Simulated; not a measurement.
Starting geometry of a relaxation: Si2F6, start arrangement: two monomers face to face.

```xyz
8

Si     0.0000     0.0000    -1.6100
Si     0.0000     0.0000     1.6100
F      1.6800     0.0000    -1.6100
F     -0.8400     1.4549    -1.6100
F     -0.8400    -1.4549    -1.6100
F      0.8400     1.4549     1.6100
F     -1.6800     0.0000     1.6100
F      0.8400    -1.4549     1.6100
```
Charge 0, spin multiplicity 1.

Level of theory: PBE-D3(BJ)/def2-TZVP, restricted.

After 8 energy evaluations the energy has fallen by 120.8 kcal/mol and the atoms rearrange to a network that is three-dimensional, 7 bonds (6 F with 1 neighbour, 2 Si with 4 neighbours), SMILES F[Si](F)(F)[Si](F)(F)F. Against the start: Newly counted as bonds: Si1–Si2 (3.22 → 2.34 Å). The end point (D3d): minimum.

Final geometry:
```xyz
8

Si     0.0000     0.0000    -1.1696
Si     0.0000     0.0000     1.1696
F      1.4924     0.0000    -1.7282
F     -0.7462     1.2924    -1.7282
F     -0.7462    -1.2924    -1.7282
F      0.7462     1.2924     1.7282
F     -1.4924     0.0000     1.7282
F      0.7462    -1.2924     1.7282
```

Bonds are judged by distance (1.2 times the sum of covalent radii, 1.32 for bridging hydrogen, 1.5 where pieces are held stiffly; atoms across a flat four-ring of two O, N, S or halogen bridges, and doubly bridged s-block atoms, are not joined).
